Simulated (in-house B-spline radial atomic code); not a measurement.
RPA and G0W0 on r2SCAN0: Po⁺

Configuration [Xe] 4f14 5d10 6s2 6p3, highest spin, mean-field start r2SCAN0. Computed with a B-spline radial code for spherical atoms: all electrons, scalar-relativistic (spin-free one-electron X2C), finite nucleus, each spin shell either full or empty, empty states to l = 9 with an (l + 1/2)⁻⁴ tail; G0W0 by contour deformation at full frequency.

Without the two-electron picture change, the correlation of inner shells comes somewhat too large for so heavy an element.

Spin-orbit coupling, left out, splits p levels strongly here.

Command:
```bash
python run_gw.py task.json out
```
Settings (radii: box in bohr, nucleus in fm):
```
Z                        84
electrons                83
configuration            [Xe] 4f14 5d10 6s2 6p3
hamiltonian              x2c
method                   r2scan0
lmax                     9
rms_radius               5.5628
spin_polarised           True
box_radius               23.78
intervals                70
```

Time taken, with all properties: 13 s on 1 thread of Arm Neoverse N1, with other jobs on the host.

Energies (hartree):

| term | value |
| --- | --- |
| mean-field total | -22197.41824 |
| Hartree-Fock functional on these orbitals | -22191.42757 |
| direct second order | -8.2137 |
| second-order exchange | 2.0348 |
| SOSEX correction | 1.9235 |

Task: What is the RPA correlation energy, and what remains with SOSEX?

Result: RPA gives -7.2581 hartree (-2.38 eV per electron); RPA + SOSEX gives -5.3346, and the second-order doubles -6.1789 hartree (no singles). RPA lacks exchange-type terms and so overcorrelates at short range.

Quasi-particle levels (eV):

| level | occupied | mean field | Σx - vxc | Σc | QP weight | G0W0 |
| --- | --- | --- | --- | --- | --- | --- |
| 6p up | yes | -15.347 | -2.43 | ? | ? | ? |
| 6s down | yes | -24.721 | -1.51 | -1.96 | 0.920 | -28.185 |
| 6p down | no | -10.088 | 3.95 | -2.19 | 0.937 | -8.326 |

G0W0 = mean field + (Σx - vxc) + Σc, with Σc (partial-wave tail included) taken at the quasi-particle energy. Only the outer levels were computed. Levels of low weight are left out.

Task: Where does G0W0 put 6p up?

Result: At -18.267 eV, with Σc = -0.49 eV and a quasi-particle weight of 0.937. The tabulated removal energy is 19.3 ± 1.7 eV (NIST, semi-empirical); the calculation leaves out spin-orbit coupling, Breit and QED terms, and what these don't explain is the method's own error.
